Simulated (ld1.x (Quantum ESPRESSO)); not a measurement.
## Which change was made? (Lr, TM)

| Quantity | Value |
| --- | --- |
| Element | lawrencium (Lr) |
| Generator | ld1.x (Quantum ESPRESSO) 7.5 |
| Type | norm-conserving Troullier–Martins (Kleinman–Bylander form) |
| Functional | revPBE |
| Relativity | scalar-relativistic |
| Frozen core | [Xe] 4f14 5d10 5f14 |
| Valence charge | 11 |
| Reference configuration | 6s2 6p6 6d1 7s0.5 7p0 (charge +1.5) |
| Partial waves | 6s (bound): rc 1.35 bohr; 6d (bound): rc 2.25 bohr; 6p (bound): rc 1.50 bohr |
| Local potential | the p channel |
| Core correction | none |

Occupied shells without a wave of their own: 7s. They enter only through the test configuration that unscreens the potential.

Cutoffs, loose and tight: the cutoffs (Ry, on a coarse ladder) from which the occupation-weighted sum of valence levels, in a spherical-Bessel basis at the reference potential, stays within 10 and 1 mRy of its value at 400 Ry. They do not see the model core or the augmentation charge, which bear on the density cutoff. Test errors are all-electron minus pseudo excitation energies from the reference, over the configurations 6s2 6p6 6d1 7s2 7p0; 6s2 6p6 6d1 7s1 7p0; 6s2 6p6 6d1 7s0 7p0; 6s2 6p6 6d1 7s1.5 7p0; 6s2 6p6 6d1.5 7s1.5 7p0; 6s2 6p6 6d2 7s1 7p0; 6s2 6p6 6d0 7s2 7p1; variants that change the core or the reference have their own tests. The largest error is taken over the tests solved by every variant that gives reliable tests at all, those not shown here included: 6s2 6p6 6d1 7s0 7p0; 6s2 6p6 6d1 7s1 7p0; 6s2 6p6 6d1 7s1.5 7p0; 6s2 6p6 6d1 7s2 7p0; 6s2 6p6 6d1.5 7s1.5 7p0; 6s2 6p6 6d2 7s1 7p0.

The base gives: outcome: generated; cutoff, loose: 90 Ry; cutoff, tight: 160 Ry; bound ghosts: none; largest test error (meV): +210.

Question: After one change the result is: outcome: generated, misses its reference levels by 0.22 eV; cutoff, loose: 80 Ry; cutoff, tight: 140 Ry; bound ghosts: none; largest test error (meV): +301. Which change was it?
A. wave 6s (bound): rc 1.35 bohr becomes 6s (bound): rc 1.70 bohr
B. wave 6s (bound): rc 1.35 bohr becomes 6s (bound): rc 1.50 bohr
C. wave 6s (bound): rc 1.35 bohr becomes 6s (bound): rc 1.08 bohr
D. wave 6s (bound): rc 1.35 bohr becomes 6s (bound): rc 2.00 bohr

Answer: B. The others give: wave 6s (bound): rc 1.35 bohr becomes 6s (bound): rc 1.08 bohr → outcome: generated; cutoff, loose: 140 Ry; cutoff, tight: 230 Ry; bound ghosts: none; largest test error (meV): +207 | wave 6s (bound): rc 1.35 bohr becomes 6s (bound): rc 2.00 bohr → outcome: generated, misses its reference levels by 0.77 eV; cutoff, loose: 70 Ry; cutoff, tight: 110 Ry; bound ghosts: none; largest test error (meV): +873 | wave 6s (bound): rc 1.35 bohr becomes 6s (bound): rc 1.70 bohr → outcome: generated, misses its reference levels by 0.39 eV; cutoff, loose: 80 Ry; cutoff, tight: 120 Ry; bound ghosts: none; largest test error (meV): +479.

Timing: 5 timed runs behind this took 1.9 to 3.5 s of wall time each (median 2.1 s), on one thread (processor not recorded).
